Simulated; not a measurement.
`N#CCB(N)O` → `[CH2]` (triplet) + `N#CB(N)O`  (formal loss of a carbene)

Gas-phase electronic energies from the program, PBE0-D4/def2-TZVP geometries. CBS: MP2 limit from def2 TZ/QZ plus the TZ coupled-cluster correction, frozen cores. This one scheme is used for every species. DFT in def2-TZVPP. HSE06 is defined as in plane-wave codes. Triplets are unrestricted, without spin–orbit coupling. One conformer a species, not always the lowest.

```tsv
level	ΔE (eV)	difference from CCSD(T)/CBS
LDA (SPW92)	5.28	0.87
PBE-D4	4.51	0.10
revPBE-D4	4.36	-0.05
BLYP-D4	4.31	-0.10
r2SCAN-D4	4.21	-0.20
B97M-V	4.43	0.02
r2SCANh-D4	4.20	-0.21
r2SCAN0-D4	4.19	-0.22
HSE06-D4	4.44	0.03
BHLYP-D4	4.23	-0.18
CAM-B3LYP-D4	4.40	-0.01
ωB97X-V	4.54	0.13
ωB97M-V	4.45	0.04
B2PLYP	4.29	-0.12
PBE-QIDH	4.41	0.00
PBE	4.44	0.03
revPBE	4.15	-0.26
BLYP	4.16	-0.25
r2SCAN	4.19	-0.22
PBE0	4.38	-0.03
r2SCAN0	4.17	-0.24
HSE06	4.38	-0.03
BHLYP	4.15	-0.26
CAM-B3LYP	4.34	-0.07
LC-ωPBE	4.35	-0.06
RPA@PBE/def2-TZVPP	4.18	-0.23
HF/def2-SVP	2.94	-1.47
MP2/def2-SVP	4.28	-0.13
CCSD/def2-SVP	4.10	-0.31
CCSD(T)/def2-SVP	4.18	-0.23
HF/def2-TZVPP	2.86	-1.55
MP2/def2-TZVPP	4.42	0.01
CCSD/def2-TZVPP	4.17	-0.24
CCSD(T)/def2-TZVPP	4.28	-0.13
HF/def2-QZVPP	2.86	-1.55
MP2/def2-QZVPP	4.49	0.08
SCS-MP2/def2-QZVPP	4.48	0.07
HF/CBS(def2)	2.86	-1.55
MP2/CBS(def2)	4.55	0.14
CCSD/CBS(def2)	4.29	-0.12
CCSD(T)/CBS	4.41	0
```

Largest T1 diagnostic among the species: 0.013.

Leaving LDA and LC-ωPBE aside and taking each functional with its dispersion term where it has one, the values spread over 0.35 eV, from r2SCAN0-D4 to ωB97X-V. LDA lies +0.84 eV from PBE without D4. From PBE to PBE0 (25 % exact exchange), in def2-TZVPP and without D4, ΔE moves by −0.06 eV.

CCSD(T)/CBS has its own doubt, a few kJ/mol and more with outer-core shells, so smaller differences from it don't rank the levels.

Wall times of runs on species here (3 to 11 atoms): revPBE-D4/def2-TZVPP single point (3 runs), 0.46 to 2 s each; BHLYP-D4/def2-TZVPP single point (3 runs), 0.41 to 2.9 s each; CCSD(T)/def2-SVP single point (3 runs), 0.46 to 7 s each; r2SCAN0-D4/def2-TZVPP single point (3 runs), 0.81 to 4.7 s each; wB97M-V/def2-TZVPP single point (3 runs), 1.6 to 11 s each; PBE0-D4/def2-TZVP vibrational analysis (3 runs), 1.9 s to 2.5 min each. They ran on 2 to 4 threads of AMD EPYC 7R13 or Arm Neoverse V1. The hosts were shared with other jobs. The program was a development build.
